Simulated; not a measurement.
Results of a calculation; reference values are marked as such.
Task: Species: the hassium ion Hs1.75+. Configuration: [Rn] 5f14 6d3.75 7s1 7p1.5 (fractional occupations, a model configuration). Level of theory: scalar-relativistic Kohn-Sham, BLYP, spin-unpolarised, spherical densities, finite nucleus; Fermi nuclear charge, rms radius 5.97 fm (estimated from 0.836 A^(1/3) + 0.57 fm) (a radial shooting solver on a logarithmic mesh with Libxc functionals). Some entries of the table are withheld. Estimate them.

orbital  occ.  eigenvalue (eV)  <r^2> (bohr^2)  <r> (bohr)
1s          2        -174159.8       0.0001598     0.01051
2s          2        -34842.42        0.002334     0.04408
2p          6        -26853.48        0.002340         (1)
3s          2        -9252.797         0.01511         (2)
3p          6        -7108.769             (3)      0.1231
3d         10              (4)         0.01498      0.1133
4s          2        -2597.715         0.06771      0.2449
4p          6              (5)         0.08397      0.2720
4d         10        -1367.005         0.09055      0.2808
4f         14        -854.2714         0.08287      0.2679
5s          2        -660.4152          0.2655      0.4873
5p          6        -431.7999          0.3519      0.5600
5d         10        -240.5693          0.4595      0.6367
6s          2        -126.9425           1.165       1.023
6p          6         -68.9467           1.831       1.279
5f         14         -65.2419          0.7498      0.7993
6d       3.75         -24.6291           3.842       1.833
7s          1         -24.5076           6.640       2.440
7p        1.5              (6)           12.23       3.308

Result: 
(1) 2p <r> (bohr): 0.04358
(2) 3s <r> (bohr): 0.1147
(3) 3p <r^2> (bohr^2): 0.01764
(4) 3d eigenvalue (eV): -5702.180
(5) 4p eigenvalue (eV): -1902.758
(6) 7p eigenvalue (eV): -14.0659

The run behind this took 0.2 s (wall time) on one thread (processor not recorded).
